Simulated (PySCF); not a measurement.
C3H8ClNSi. Atoms are numbered in the order given.

```xyz
14

C      2.9546    -1.3191     0.7901
N      1.7382    -1.0275     0.0863
C      1.1174     0.0522     0.3365
Si    -0.4585     0.3972    -0.6394
C     -1.1884    -1.1942    -1.2630
Cl    -1.7808     1.3598     0.6511
H      3.2468    -0.5411     1.5232
H      3.7712    -1.4517     0.0616
H      2.8489    -2.2844     1.3114
H      1.4960     0.7765     1.0945
H     -0.1699     1.3619    -1.7412
H     -1.5109    -1.8176    -0.4159
H     -2.0495    -1.0168    -1.9233
H     -0.4106    -1.7451    -1.8139
```
Charge 0, spin multiplicity 1.

Coordinates come from a PBE0-D3(BJ)/def2-SVP optimisation. The structure was generated by enumeration; whether it is a known compound was not checked. Other conformers were not sampled.

Calculation: PySCF with ωB97X/def2-TZVP.

ESP charges are fitted to the potential on shells at 1.4 to 2.0 van der Waals radii. Atomic charges (e):

| atom | Löwdin | ESP fit | IAO | meta-Löwdin | Mulliken |
|---|---|---|---|---|---|
| C1 | -0.33 | -0.40 | -0.30 | -0.22 | -0.21 |
| N2 | 0.07 | -0.27 | -0.25 | -0.22 | -0.25 |
| C3 | -0.34 | 0.19 | -0.26 | -0.21 | -0.15 |
| Si4 | 0.02 | 0.31 | 1.02 | 0.87 | 0.51 |
| C5 | -0.45 | -0.50 | -0.74 | -0.60 | -0.48 |
| Cl6 | 0.19 | -0.21 | -0.35 | -0.33 | -0.26 |
| H7 | 0.10 | 0.13 | 0.11 | 0.09 | 0.08 |
| H8 | 0.12 | 0.17 | 0.16 | 0.13 | 0.13 |
| H9 | 0.12 | 0.17 | 0.16 | 0.13 | 0.13 |
| H10 | 0.11 | 0.02 | 0.10 | 0.08 | 0.10 |
| H11 | -0.03 | -0.06 | -0.14 | -0.11 | -0.04 |
| H12 | 0.14 | 0.15 | 0.16 | 0.13 | 0.14 |
| H13 | 0.13 | 0.17 | 0.16 | 0.13 | 0.14 |
| H14 | 0.14 | 0.12 | 0.17 | 0.14 | 0.15 |

Give the Mayer and Wiberg (Löwdin basis) orders of the bonds. (An estimate is asked for; the answer gives what the named calculation found.)


| bond | Mayer | Wiberg |
|---|---|---|
| C1–N2 | 0.94 | 1.40 |
| N2–C3 | 1.91 | 2.30 |
| C3–Si4 | 0.92 | 1.08 |
| Si4–C5 | 1.01 | 1.23 |
| Si4–Cl6 | 1.13 | 1.74 |
| C1–H7 | 0.97 | 0.91 |
| C1–H8 | 0.97 | 0.91 |
| C1–H9 | 0.97 | 0.91 |
| C3–H10 | 0.93 | 0.86 |
| Si4–H11 | 0.97 | 0.90 |
| C5–H12 | 0.95 | 0.89 |
| C5–H13 | 0.95 | 0.90 |
| C5–H14 | 0.94 | 0.89 |
